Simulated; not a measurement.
Results of a calculation; reference values are marked as such.
Question: Ionisation of Db+, [Rn] 5f14 6d2 7s2, to Db2+, [Rn] 5f14 6d2 7s1, under several functionals. Dirac Kohn-Sham, spin-unpolarised, spherical densities, finite nucleus; open shells fill j = l - 1/2 first; a radial shooting solver on a logarithmic mesh with Libxc functionals. Known Delta-SCF values: Wu-Cohen GGA 16.840 eV. What does exchange-only PBE give, and what is its highest occupied eigenvalue?

Answer: 15.995 eV by Delta-SCF; the 6d3/2 eigenvalue is -10.233 eV. NIST: 14 eV (theoretical).

Beside tabulated values, note that spin-unpolarised runs miss the spin-polarisation part of the exchange energy of open shells.

Timing: 16 timed runs behind this took 0.23 to 0.24 s of wall time each (median 0.23 s), on one thread (processor not recorded).
